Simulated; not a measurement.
Task: Method: scalar-relativistic Kohn-Sham, PBE, spin-polarised, spherical densities, point nucleus; open shells are filled with parallel spins first (spin-orbit coupling, left out, can overturn this in heavy ions); computed with a radial shooting solver on a logarithmic mesh with Libxc functionals. Each species is in its NIST ground configuration. Rank At2+, Os2+, Au2+, Po2+, Bi2+, Rn2+, Hg2+, Ir2+, Pt2+, Hf2+, Pb2+, W2+, Ta2+, Re2+, Tl2+ by mean radius of the outermost orbital (bohr), largest first.

Result: Bi2+ 2.62, Po2+ 2.47, At2+ 2.34, Tl2+ 2.27, Rn2+ 2.25, Pb2+ 2.18, Hf2+ 2.10, Ta2+ 1.97, W2+ 1.86, Re2+ 1.77, Os2+ 1.72, Ir2+ 1.63, Pt2+ 1.56, Au2+ 1.50, Hg2+ 1.44.

Timing: 30 timed runs behind this needed 0.26 to 0.31 s of wall time each (median 0.29 s), on one thread (processor not recorded).
